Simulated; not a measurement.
Calculated with an electronic-structure code (gas phase, PBE0-D4/def2-TZVP geometries, no zero-point term in ΔE). CCSD(T)/CBS adds triple-zeta CCSD(T) − MP2 to the extrapolated MP2 energy (def2 sets, frozen cores). This one scheme is used for every species. DFT in def2-TZVPP. One conformer a species, not always the lowest.

Reaction (formal hydrolysis of the Si–S bond): `S[SiH](Cl)CCl` + H₂O → `O[SiH](Cl)CCl` + H₂S

```csv
species,PBE0-D4 energy (Eh)
`S[SiH](Cl)CCl`,-1648.15413
H₂O,-76.38097
`O[SiH](Cl)CCl`,-1325.28572
H₂S,-399.26288
```

Work out ΔE.

ΔE = (-1325.28572) + (-399.26288) − (-1648.15413) − (-76.38097) = -0.01350 Eh = -35.4 kJ/mol. CCSD(T)/CBS gives -40.8 kJ/mol.

Largest T1 diagnostic among the species: 0.010.

The D4 term adds +6.2 kJ/mol with B3LYP and +3.4 kJ/mol with PBE0; it sums over pairs of atoms, weighted by their polarisabilities, and B3LYP, whose exchange is more repulsive, gets the larger term. In def2-TZVPP, CCSD(T) changes the Hartree–Fock value by +16.8 kJ/mol (the triples alone add +3.3 kJ/mol) and MP2 changes it by +22.1 kJ/mol.

B3LYP here is the variant with VWN-RPA as its local correlation; programs differ in this.

Wall-clock times of runs on species here (3 to 9 atoms): PBE0-D4/def2-TZVPP single point (4 runs), 0.2 to 6 s each; CCSD(T)/def2-TZVPP single point (4 runs), 0.3 s to 3.4 min each. They ran on 2 to 4 threads of Arm Neoverse N1 or Arm Neoverse V1 (where recorded). Some hosts were shared, so the times are rough. The program was a development build.
